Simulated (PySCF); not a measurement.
AlClH₄OSi. Atoms are numbered in the order given.

```xyz
8

Al    -0.3826     0.1543     0.0000
Cl     0.9220     1.8199     0.0000
O     -2.0586     0.4238     0.0000
H     -2.5155     1.2700     0.0000
Si     0.4530    -2.1248     0.0000
H     -0.6655    -3.1167     0.0000
H      1.3041    -2.3701     1.2072
H      1.3041    -2.3701    -1.2072
```
Charge 0, spin multiplicity 1.

Geometry optimised at r2SCAN-D4/def2-SVP. The values are those of a single conformer.

The numbers are results of PySCF with CAM-B3LYP/def2-TZVP, not measurements.

Atomic charges (e):

```
atom    IAO  Mulliken  Löwdin  meta-Löwdin
----  -----  --------  ------  -----------
Al1    0.94      0.57   -0.36         0.84
Cl2   -0.38     -0.26    0.26          ___
O3    -0.82     -0.53   -0.13          ___
H4     0.37      0.32    0.18         0.35
Si5    0.19      0.00    0.11          ___
H6    -0.10     -0.03   -0.02        -0.07
H7    -0.10     -0.03   -0.02        -0.07
H8    -0.10     -0.03   -0.02        -0.07
```

Problem. Complete the blanks. (Estimate from the structure and the level; the computed values follow.)

Solution. 
- Cl2, meta-Löwdin: -0.35
- O3, meta-Löwdin: -0.77
- Si5, meta-Löwdin: 0.14
